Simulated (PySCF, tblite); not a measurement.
Isomers of C5H11OP, one GFN2-xTB conformer each. Single-point energies are computed at PBE0/pcSseg-1 (PySCF, gas phase, no added dispersion term), electronic only.

**Question.** Rank them by PBE0/pcSseg-1 energy, lowest first (kJ/mol).
A. `[CH3:1][P:2]1[CH2:3][CH2:4][O:5][CH2:6][CH2:7]1` with C1–P2–C3–C4 155°, P2–C3–C4–O5 -65°, C3–C4–O5–C6 66°, C4–O5–C6–C7 -66°
B. `[CH3:1][C@@H:2]1[CH2:3][CH2:4][P@H:5](=[O:6])[CH2:7]1` with C1–C2–C3–C4 -175°, C2–C3–C4–P5 38°, C3–C4–P5–O6 112°, C4–P5–C7–C2 -15°
C. `[CH3:1][CH2:2][P@H:3](=[O:4])[CH:5]1[CH2:6][CH2:7]1` with C1–C2–P3–O4 -56°, C2–P3–C5–C6 90°
D. `[CH3:1][CH2:2][P@@:3]1(=[O:4])[CH2:5][C@@H:6]1[CH3:7]` with C1–C2–P3–O4 -60°
E. `[CH2:1]=[CH:2][P:3]([CH3:4])[CH2:5][O:6][CH3:7]` with C1–C2–P3–C4 -140°, C2–P3–C5–O6 47°, P3–C5–O6–C7 -179°
F. `[CH3:1][CH:2]([CH3:3])[C@@H:4]1[CH2:5][P@@H:6]1=[O:7]` with C1–C2–C4–C5 157°
G. `[CH2:1]=[CH:2][PH:3][CH2:4][CH2:5][O:6][CH3:7]` with C1–C2–P3–C4 -120°, C2–P3–C4–C5 -179°, P3–C4–C5–O6 -36°, C4–C5–O6–C7 174°

**Answer.** B (0.0), A (80.8), C (85.7), D (98.1), F (133.2), E (194.9), G (218.0).

As drawn, the lowest has a P=O bond, which the highest lacks; the highest has a C=C bond outside aromatic rings, which the lowest lacks. Neighbours about 10 kJ/mol apart or less (CP1CCOCC1 and CC[P@H](=O)C1CC1) can change places with a better method, another conformer or zero-point energy. GFN2-xTB itself gives, in the same order: 0.0, 179.5, 93.5, 160.8, 160.0, 319.1, 317.2. Both levels put the same isomer lowest; measured from each level's own lowest isomer, the values differ by up to 124.2 kJ/mol (C=CP(C)COC: 319.1 against 194.9).

**Question.** Which frontier levels, dipoles and rotational constants go with these structures?

**Answer.** 
```json
{"SMILES": "C[C@@H]1CC[P@H](=O)C1", "HOMO (eV, PBE0/pcSseg-1)": "-7.43", "LUMO (eV)": "0.77", "dipole (D)": "4.41", "A, B, C (MHz)": "4410, 1535, 1280"}
{"SMILES": "CP1CCOCC1", "HOMO (eV, PBE0/pcSseg-1)": "-6.66", "LUMO (eV)": "1.03", "dipole (D)": "1.03", "A, B, C (MHz)": "3808, 1772, 1396"}
{"SMILES": "CC[P@H](=O)C1CC1", "HOMO (eV, PBE0/pcSseg-1)": "-7.64", "LUMO (eV)": "1.10", "dipole (D)": "3.74", "A, B, C (MHz)": "4860, 1329, 1202"}
{"SMILES": "CC[P@@]1(=O)C[C@@H]1C", "HOMO (eV, PBE0/pcSseg-1)": "-6.86", "LUMO (eV)": "0.84", "dipole (D)": "3.87", "A, B, C (MHz)": "4301, 1443, 1294"}
{"SMILES": "CC(C)[C@@H]1C[P@@H]1=O", "HOMO (eV, PBE0/pcSseg-1)": "-7.07", "LUMO (eV)": "0.85", "dipole (D)": "3.68", "A, B, C (MHz)": "3657, 1516, 1242"}
{"SMILES": "C=CP(C)COC", "HOMO (eV, PBE0/pcSseg-1)": "-6.72", "LUMO (eV)": "-0.05", "dipole (D)": "1.62", "A, B, C (MHz)": "2955, 1428, 1162"}
{"SMILES": "C=CPCCOC", "HOMO (eV, PBE0/pcSseg-1)": "-6.33", "LUMO (eV)": "0.17", "dipole (D)": "2.07", "A, B, C (MHz)": "5952, 971.5, 897.7"}
```

**Question.** What happens when harmonic zero-point energies from GFN2-xTB frequencies are added?

**Answer.** 
| SMILES | ZPE (kJ/mol) | electronic (kJ/mol) | with ZPE (kJ/mol) |
| --- | --- | --- | --- |
| C[C@@H]1CC[P@H](=O)C1 | 398.2 | 0.0 | 0.0 |
| CP1CCOCC1 | 397.9 | 80.8 | 80.5 |
| CC[P@H](=O)C1CC1 | 391.9 | 85.7 | 79.4 |
| CC[P@@]1(=O)C[C@@H]1C | 394.0 | 98.1 | 93.8 |
| CC(C)[C@@H]1C[P@@H]1=O | 392.8 | 133.2 | 127.8 |
| C=CP(C)COC | 385.1 | 194.9 | 181.7 |
| C=CPCCOC | 385.4 | 218.0 | 205.2 |

The zero-point energies span 13.1 kJ/mol. The lowest isomer stays, but the order above it changes.

Wall times with 18 atoms in the input, where recorded: PBE0/pcSseg-1 NMR shielding in PySCF (7 runs), 26 to 85 s each. They ran on one thread of Arm Neoverse V2 (where recorded). The times give a sense of scale. Some hosts were shared with other jobs, which can slow a run.
